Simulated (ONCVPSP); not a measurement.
La (Z = 57) ONCV: all-electron and pseudo phase curves

```
Element                 : La
Generator               : ONCVPSP 4.0.1
Type                    : optimised norm-conserving Vanderbilt (ONCV)
Functional              : PBE
Relativity              : scalar-relativistic
Frozen core             : [Kr] 4d10
Valence charge          : 11
Reference configuration : 5s2 5p6 5d1 6s1 6p1
Partial waves           : 5s+6s: rc 2.90 bohr, ncon 5, nbas 9, qcut 5.4 1/bohr, 2 projectors; 5p+6p: rc 2.85 bohr, ncon 3, nbas 6, qcut 3.9 1/bohr, 2 projectors; 5d: rc 3.15 bohr, ncon 3, nbas 8, qcut 4.6 1/bohr, 2 projectors, debl 1.4 Ha; f scattering state at 0.16 Ha: rc 2.70 bohr, ncon 4, nbas 9, qcut 4.1 1/bohr, 2 projectors, debl 2.65 Ha
Local potential         : polynomial inside 2.05 bohr (lpopt 5, dvloc0 2 Ha)
Core correction         : none
```

In the f channel the program set the typed energies aside and used -0.200, 2.450 Ha.

The phase is arctan(r·R′/R) of the radial function R(r), unwrapped; energies in Ha, scanned from -3 to 5 Ha. A pole is an energy at which the radial function vanishes at the test radius. The pseudo phase is shifted by a multiple of π to meet the all-electron one at the reference energy, and phase errors are pseudo minus all-electron; the curves can meet again beyond the range given. Levels narrower than the energy grid can be missing from the lists of poles.

Q: For each channel, where are the poles, and over which energies does the pseudopotential scatter like the atom?

A:

```json
{"channel": "s", "radius (bohr)": "2.94", "reference energy (Ha)": "-0.16", "poles, all-electron": "-1.41, 1.55", "poles, pseudo": "-1.41, 1.53, 4.37", "unbroken range about the reference energy with phases within 0.05 rad": "below 2.6", "phase error 1 Ha above the reference energy (rad)": "-0.001"}
{"channel": "p", "radius (bohr)": "2.89", "reference energy (Ha)": "-0.07", "poles, all-electron": "-0.71, 2.32", "poles, pseudo": "-0.71, 2.18", "unbroken range about the reference energy with phases within 0.05 rad": "below 2.8", "phase error 1 Ha above the reference energy (rad)": "-0.008"}
{"channel": "d", "radius (bohr)": "3.20", "reference energy (Ha)": "-0.15", "poles, all-electron": "0.17, 2.58", "poles, pseudo": "0.17, 2.57", "unbroken range about the reference energy with phases within 0.05 rad": "below 3.7", "phase error 1 Ha above the reference energy (rad)": "-0.000"}
{"channel": "f", "radius (bohr)": "2.74", "reference energy (Ha)": "-0.20", "poles, all-electron": "-0.15, 1.95", "poles, pseudo": "-0.15, 2.01", "unbroken range about the reference energy with phases within 0.05 rad": "-0.2 to 0.0", "phase error 1 Ha above the reference energy (rad)": "+0.688"}
```

Phases in the p channel:

```tsv
E (Ha)	all-electron	pseudo
-2.98	1.385	1.385
-2.76	1.374	1.374
-2.54	1.360	1.360
-2.32	1.343	1.343
-2.10	1.321	1.321
-1.88	1.290	1.290
-1.66	1.243	1.242
-1.44	1.156	1.155
-1.22	0.915	0.914
-1.00	-0.544	-0.545
-0.78	-1.487	-1.487
-0.56	-1.681	-1.681
-0.34	-1.796	-1.796
-0.12	-1.916	-1.916
0.10	-2.101	-2.101
0.32	-2.498	-2.499
0.54	-3.355	-3.364
0.76	-4.050	-4.060
0.98	-4.337	-4.345
1.20	-4.474	-4.482
1.42	-4.555	-4.563
1.64	-4.609	-4.619
1.86	-4.649	-4.661
2.08	-4.681	-4.697
2.30	-4.710	-4.731
2.52	-4.736	-4.767
2.74	-4.763	-4.811
2.96	-4.792	-4.874
3.18	-4.827	-4.996
3.40	-4.873	-5.384
3.62	-4.942	-6.933
3.84	-5.068	-7.518
4.06	-5.379	-7.667
4.28	-6.364	-7.736
4.50	-7.244	-7.778
4.72	-7.516	-7.808
4.94	-7.629	-7.832
```

Cost: the ONCVPSP run behind this took 5.8 s of wall time on one thread (processor not recorded).
